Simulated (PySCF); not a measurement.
SZn (SMILES [S]=[Zn]), singlet, geometry from GFN2-xTB (such geometries of metal compounds can be far from the true shape); MN15/aug-cc-pVDZ run with PySCF.

Starting point, a job that works:

The PySCF input:
```python
from pyscf import gto, scf, dft

mol = gto.Mole()
mol.atom = '''
    Zn   -0.00000000   -0.00000000   -0.71518296
    S     0.00000000    0.00000000    1.34096805
'''
mol.basis = 'aug-cc-pvdz'
mol.verbose = 5
mol.build()

mf = dft.RKS(mol)
mf.xc = 'mn15'
mf.kernel()
mf.analyze()
```

It converges to -2177.75552 Eh.

Edit:
```diff
-    S     0.00000000    0.00000000    1.34096805
+S     0.00000000    0.00000000
 '''
```

Problem. What does the program do after this edit?

Solution. The z coordinate of atom 2 was lost. The program stops before any SCF cycle: `ValueError: Coordinates error in S     0.00000000    0.00000000`.

Edit:
```diff
 mf.xc = 'mn15'
+mf.grids.level = 0
 mf.kernel()
```

Problem. What does the program do after this edit?

Solution. grids.level = 0 is too coarse. The run ends without an error, but with the wrong result: -2177.69488 Eh against -2177.75552 Eh for the correct input (38.05 kcal/mol).

Edit:
```diff
 mf.xc = 'mn15'
+mf.disp = 'd3-bj'
 mf.kernel()
```

Problem. What does the program do after this edit?

Solution. The dispersion key is misspelt. The program stops before any SCF cycle: `ValueError: Unknown dispersion version d3-bj.`.

Edit:
```diff
 mf = dft.RKS(mol)
-mf.xc = 'mn15'
+mf.xc = 'mn5'
 mf.kernel()
```

Problem. What does the program do after this edit?

Solution. The functional is misspelt as mn5. The program stops before any SCF cycle: `KeyError: "LibXCFunctional: name 'MN5' not found."`.
